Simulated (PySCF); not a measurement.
This PySCF input asks for the NMR shieldings of [C5H10AlO3]-; the geometry comes from GFN2-xTB.

```python
import basis_set_exchange as bse
import numpy as np
from pyscf import gto, dft
from pyscf.prop import nmr

atoms = """
O    -0.952655    2.677511   -0.512987
C    -0.322688    1.703156   -0.143855
O     0.836443    1.358111   -0.552716
C    -0.990196    0.750295    0.882345
C    -1.839145   -0.279879    0.123424
C    -0.793554   -1.346732   -0.197370
C     0.222971   -1.207766    0.945989
O    -0.084516   -0.010805    1.647924
Al    2.356845    0.689453   -1.061626
H    -1.580212    1.363809    1.572778
H    -2.304735    0.150646   -0.761121
H    -2.617368   -0.678505    0.780624
H    -1.218831   -2.349137   -0.250180
H    -0.297534   -1.117321   -1.140746
H     1.244532   -1.153281    0.552012
H     0.153910   -2.028732    1.671814
H     3.153930    0.315365    0.280819
H     3.088117    1.799470   -1.933565
H     1.934880   -0.626407   -1.911025
"""
names = dict.fromkeys(["O", "C", "Al", "H"], "pcSseg-1")
basis = {el: gto.basis.parse(bse.get_basis(n, elements=[el], fmt="nwchem")) for el, n in names.items()}
mol = gto.M(atom=atoms, basis=basis, charge=-1, verbose=0)
mf = dft.RKS(mol, xc="PBE0")
mf.grids.level = 2
mf.grids.alignment = dft.numint.BLKSIZE   # the property module wants whole blocks of grid points
mf.conv_tol = 1e-9
mf.kernel()

calc = nmr.RKS(mf)   # GIAO
C = mf.mo_coeff
Co = C[:, mf.mo_occ > 0]
resp = mf.gen_response(singlet=True, hermi=2)
def vind(x):   # induced exchange potential for any number of trial vectors
    d = np.einsum("pi,xij,qj->xpq", C, 2 * x.reshape(-1, C.shape[1], Co.shape[1]), Co, optimize=True)
    return np.einsum("xpq,pi,qj->xij", resp(d - d.transpose(0, 2, 1)), C, Co, optimize=True).ravel()
mo1, _ = nmr.rhf.solve_mo1(calc, with_cphf=vind)
sigma = calc.kernel(mo1)
for i, s in enumerate(sigma):   # ppm
    w = np.linalg.eigvalsh((s + s.T) / 2)
    print("%2d %-2s iso %8.1f  s11 %8.1f  s22 %8.1f  s33 %8.1f" % (i, mol.atom_pure_symbol(i), w.mean(), *w))
```

Q: What does it print?

A: 
```
 0 O  iso    -66.6  s11   -302.0  s22   -168.3  s33    270.6
 1 C  iso     10.1  s11    -74.4  s22     31.5  s33     73.1
 2 O  iso    114.9  s11    -40.0  s22     97.3  s33    287.3
 3 C  iso    100.4  s11     72.4  s22     84.2  s33    144.7
 4 C  iso    150.7  s11    125.3  s22    155.3  s33    171.4
 5 C  iso    159.5  s11    132.0  s22    172.5  s33    174.1
 6 C  iso    114.8  s11     70.9  s22    105.9  s33    167.6
 7 O  iso    267.2  s11    200.8  s22    254.1  s33    346.7
 8 Al iso    462.0  s11    443.9  s22    464.5  s33    477.7
 9 H  iso     27.5  s11     23.7  s22     26.6  s33     32.3
10 H  iso     29.8  s11     26.5  s22     27.6  s33     35.4
11 H  iso     30.1  s11     24.8  s22     28.0  s33     37.4
12 H  iso     30.4  s11     26.1  s22     27.5  s33     37.5
13 H  iso     28.9  s11     24.6  s22     26.8  s33     35.2
14 H  iso     26.1  s11     22.7  s22     24.3  s33     31.4
15 H  iso     27.9  s11     22.9  s22     26.3  s33     34.4
16 H  iso     27.1  s11     23.8  s22     26.8  s33     30.8
17 H  iso     27.4  s11     24.1  s22     25.9  s33     32.3
18 H  iso     27.3  s11     24.0  s22     27.7  s33     30.3
```

These numbers come from an equivalent density-fitted implementation of the same equations, which agrees with the script to about 0.01 ppm for H and up to a few tenths of a ppm for heavy atoms, so last digits may differ.

Size and cost of the density-fitted run: 210 basis functions, 27 s wall time on 1 thread of an x86-64 server CPU, shared host.
